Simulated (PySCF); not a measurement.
## 17O chemical shifts

PySCF 2.14 calculation with coordinates at the GFN2-xTB level and GIAO PBE0/pcSseg-1 shieldings; single conformer, non-relativistic Hamiltonian, isolated molecule, fast rotation and ring inversion assumed for equivalent nuclei.

Shieldings were converted by a linear fit to measured shifts: 17O (scatter 10.7 ppm rms, 12.2 ppm with the 3 outliers that the fit left out vs liquid water, solution or neat liquid). Occasional misses reach two or three times the rms, and more in compound classes unlike the fitted ones.

Q: Give the 17O shifts of `[SiH3]N[Si@@H]1C=CC(O[SiH3])=C1`, `C=C(OC)[SiH2]/N=C\CO`, `CO/C(=C/Cl)CC(F)(F)F`, `CO/C(=C\[SiH3])CC(N)=O`, `C#C[SiH2]O[Si](C)(C)N[SiH3]`, `C[C@H](CO)O[SiH2]CC#N`, `CC(=O)N[Si@@H]1NC[Si@H](O)N1`.

A: 
```csv
compound,environment,δ (ppm)
[SiH3]N[Si@@H]1C=CC(O[SiH3])=C1,"oxygen bonded to C, Si",67.4
[CH2:1]=[C:2]([O:3][CH3:4])[SiH2:5]/[N:6]=[CH:7]\[CH2:8][OH:9],O3: ether oxygen,83.1
[CH2:1]=[C:2]([O:3][CH3:4])[SiH2:5]/[N:6]=[CH:7]\[CH2:8][OH:9],O9: alcohol oxygen,-7.4
CO/C(=C/Cl)CC(F)(F)F,ether oxygen,73.8
[CH3:1][O:2]/[C:3](=[CH:4]\[SiH3:5])[CH2:6][C:7]([NH2:8])=[O:9],O9: amide-type carbonyl oxygen,354.5
[CH3:1][O:2]/[C:3](=[CH:4]\[SiH3:5])[CH2:6][C:7]([NH2:8])=[O:9],O2: ether oxygen,81.5
C#C[SiH2]O[Si](C)(C)N[SiH3],oxygen bonded to 2 Si,14.5
[CH3:1][C@H:2]([CH2:3][OH:4])[O:5][SiH2:6][CH2:7][C:8]#[N:9],"O5: oxygen bonded to C, Si",10.0
[CH3:1][C@H:2]([CH2:3][OH:4])[O:5][SiH2:6][CH2:7][C:8]#[N:9],O4: alcohol oxygen,4.2
[CH3:1][C:2](=[O:3])[NH:4][Si@@H:5]1[NH:6][CH2:7][Si@H:8]([OH:9])[NH:10]1,O3: amide-type carbonyl oxygen,351.6
[CH3:1][C:2](=[O:3])[NH:4][Si@@H:5]1[NH:6][CH2:7][Si@H:8]([OH:9])[NH:10]1,"O9: oxygen bonded to Si, H",7.3
```

In solution the two oxygens of a carboxylic acid give one averaged line by proton exchange, and hydrogen bonding shields acid and N–H amide carbonyl oxygens by tens of ppm; neither is in these numbers.

Cost: 7 timed runs behind this (PBE0/pcSseg-1 NMR shielding; inputs of 16 to 22 atoms) took 33 s to 2.2 min of wall time each (median 99 s), on one thread of various Arm Neoverse and Intel Xeon processors. The hosts were shared with other jobs, which can slow a run.
